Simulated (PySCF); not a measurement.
A side-by-side comparison of computed properties.

First species: C5H9ClSi2.
InChI=1S/C5H9ClSi2/c1-2-3-8-5(6)4-7/h4H,8H2,1,7H3/b5-4-

Second species: C2H8Si2.
SMILES: `C1[SiH2]C[SiH2]1`

Levels: CAM-B3LYP/def2-SVPD for dipole moment, HOMO energy, LUMO energy, HOMO–LUMO gap, static isotropic polarisability and electronic spatial extent ⟨r²⟩ about the centre of nuclear charge; TDDFT CAM-B3LYP/def2-SVPD for lowest singlet excitation; TDA CAM-B3LYP/def2-SVPD for lowest triplet excitation (Tamm–Dancoff); ΔSCF CAM-B3LYP/def2-SVPD for vertical ionisation energy; PBE0-D3(BJ)/def2-SVP for rotational constant A and rotational constant C. Geometries: PBE0-D3(BJ)/def2-SVP. Each structure is a single optimised conformer of the isolated species, non-relativistic unless stated; the electronic structure was computed with PySCF and density fitting.

The conformers computed, where there is a choice (atom-mapped SMILES and torsion angles):
- `[CH3:1][C:2]#[C:3][SiH2:4]/[C:5]([Cl:6])=[CH:7]\[SiH3:8]`: C3–Si4–C5–Cl6 179°

| property | column X | column Y |
| --- | --- | --- |
| dipole moment | 2.94 D | 0.00 D |
| HOMO energy | -8.88 eV | -8.98 eV |
| LUMO energy | -0.19 eV | 0.88 eV |
| HOMO–LUMO gap | 8.69 eV | 9.86 eV |
| lowest singlet excitation | 5.74 eV | 6.51 eV |
| lowest triplet excitation (Tamm–Dancoff) | 3.67 eV | 6.28 eV |
| static isotropic polarisability | 128.8 au | 75.8 au |
| vertical ionisation energy | 9.50 eV | 9.74 eV |
| electronic spatial extent ⟨r²⟩ about the centre of nuclear charge | 2203 bohr² | 511 bohr² |
| rotational constant A | 1.737 GHz | 7.140 GHz |
| rotational constant C | 0.488 GHz | 2.824 GHz |

Question: Which column belongs to which species?

Answer: Column X is the first species and column Y the second. The first has 17 atoms and 84 electrons, the second 12 and 48.

Question: How does each property change from the first species to the second?

Answer: dipole moment -2.94 D; HOMO energy -0.10 eV; LUMO energy +1.07 eV; HOMO–LUMO gap +1.17 eV; lowest singlet excitation +0.77 eV; lowest triplet excitation (Tamm–Dancoff) +2.61 eV; static isotropic polarisability -53.0 au; vertical ionisation energy +0.24 eV; electronic spatial extent ⟨r²⟩ about the centre of nuclear charge -1692 bohr²; rotational constant A +5.403 GHz; rotational constant C +2.336 GHz.

On the first: The principal polarisabilities are 90.4, 125.9 and 170.1 au; their mean is the isotropic value. The vertical singlet–triplet gap S1 − T1 is 2.07 eV (TDDFT singlet less Tamm–Dancoff triplet; S1: HOMO−2→LUMO+1, weight 0.63; T1: HOMO→LUMO, weight 0.86).

On the second: The vertical singlet–triplet gap S1 − T1 is 0.23 eV (TDDFT singlet less Tamm–Dancoff triplet; S1: HOMO→LUMO, weight 0.95; T1: HOMO→LUMO, weight 0.93). Point group D2h forbids a permanent dipole, so the rigid molecule has no electric-dipole pure rotational spectrum.

Wall-clock times with 12 to 17 atoms in the input: PBE0-D3(BJ)/def2-SVP geometry optimisation (2 runs), 17 s to 5.1 min each; TDDFT CAM-B3LYP/def2-SVPD (2 runs), 53 s to 7.6 min each. They ran on one thread of Arm Neoverse V1 or Arm Neoverse V2. This isn't a like-for-like benchmark. The hosts were shared with other jobs, which can slow a run.
